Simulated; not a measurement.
Species: the astatine ion At2+. Configuration: [Xe] 4f14 5d9 6s2 6p4 (not the ground configuration). All-electron calculation, scalar-relativistic Kohn-Sham, SCAN, spin-unpolarised, spherical densities, finite nucleus; meta-GGA in the generalised Kohn-Sham scheme; Fermi nuclear charge, rms radius 5.5391 fm. Program: a radial shooting solver on a logarithmic mesh with Libxc functionals.

Unscreened Slater integrals over Kohn-Sham orbitals (hartree).

integral      value
F0(6p,6p)   0.39659
F2(6p,6p)   0.21725
F0(6p,6s)   0.43250
G1(6p,6s)   0.27239
F0(6p,5d)   0.48427
F2(6p,5d)   0.15962
G1(6p,5d)  0.054837
G3(6p,5d)  0.049482
F0(6p,5p)   0.49679
F2(6p,5p)   0.12963
G0(6p,5p)  0.022431
G2(6p,5p)  0.030754
F0(6s,6s)   0.48588
F0(6s,5d)   0.57346
G2(6s,5d)   0.10940
F0(6s,5p)   0.59388
G1(6s,5p)  0.048762
F0(5d,5d)   0.81872
F2(5d,5d)   0.43235
F4(5d,5d)   0.29163
F0(5d,5p)   0.89728
F2(5d,5p)   0.46270
G1(5d,5p)   0.57049
G3(5d,5p)   0.35758
F0(5p,5p)    1.0092
F2(5p,5p)   0.54593

Derived for the open shells (J is the average intra-shell exchange parameter used in DFT+U). 5d: Racah B = F2/49 - 5 F4/441 = 0.005517 hartree, C = 35 F4/441 = 0.02315 hartree, C/B = 4.20, F4/F2 = 0.675, J = (F2 + F4)/14 = 0.05171 hartree. 6p: J = F2/5 = 0.04345 hartree.

Time and hardware: the run behind this took 0.15 s of wall time on one thread (processor not recorded).
